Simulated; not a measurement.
Reactions of `F[SiH]1CO1`.

Computed with an electronic-structure code on PBE0-D4/def2-TZVP structures; ΔE is electronic, products minus reactants. CCSD(T)/CBS adds triple-zeta CCSD(T) − MP2 to the extrapolated MP2 energy (def2 sets, frozen cores). This one scheme is used for every species, atoms too. DFT in def2-TZVPP. Open shells (•) are unrestricted, without spin–orbit coupling. Spin–orbit coupling would lower the free atoms: a little for C, F, O, Si. def2 core potentials past Kr. For As, I, Te outer-core shells are correlated without core-valence functions, so the limit isn't a true one: a few kJ/mol of doubt a bond, and 10 to 20 or more in all where bonds break to atoms. Scalar relativity is left out up to krypton. One conformer a species, not always the lowest.

```csv
reaction,ωB97X-V (eV)
`F[SiH]1CO1` + H₂Te → `[TeH][SiH]1CO1` + H–F,0.87
`F[SiH]1CO1` + H₂S → `S[SiH]1CO1` + H–F,0.84
`F[SiH]1CO1` + `[AsH3]` → `[AsH2][SiH]1CO1` + H–F,1.20
`F[SiH]1CO1` + `O[SiH](Cl)[Si](O)(Cl)Cl` → `F[Si]1(Cl)CO1` + `O[Si@@H](Cl)[Si@@H](O)Cl`,0.14
`F[SiH]1CO1` → C• + F• + 3 H• + O• + Si•,28.14
`F[SiH]1CO1` + HI → `I[SiH]1CO1` + H–F,0.62
`F[SiH]1CO1` + `SS` → `SS[SiH]1CO1` + H–F,0.83
`F[SiH]1CO1` + SiH₄ → `[SiH3][SiH]1CO1` + H–F,1.50
```

**Question.** Give the CCSD(T)/CBS values in the same order. (Estimate.)

**Answer.** The calculation gave: 0.74, 0.77, 1.11, 0.14, 28.13, 0.50, 0.74, 1.44 eV.

Largest T1 diagnostic: 0.015, for `[SiH3][SiH]1CO1`.

Wall-clock times of runs on species here (2 to 10 atoms): PBE0-D4/def2-TZVPP single point (17 runs), 0.15 to 4.3 s each on 2 to 4 threads, plus one NVIDIA H100 GPU for 2 of the runs; PBE0-D4/def2-TZVP relaxation (17 runs), 0.6 to 62 s each on 2 to 4 threads, plus one NVIDIA H100 GPU for 2 of the runs. They ran on various AMD EPYC, Arm Neoverse and Intel Xeon processors (where recorded). Some hosts and some GPUs were shared, and the program was a development build.
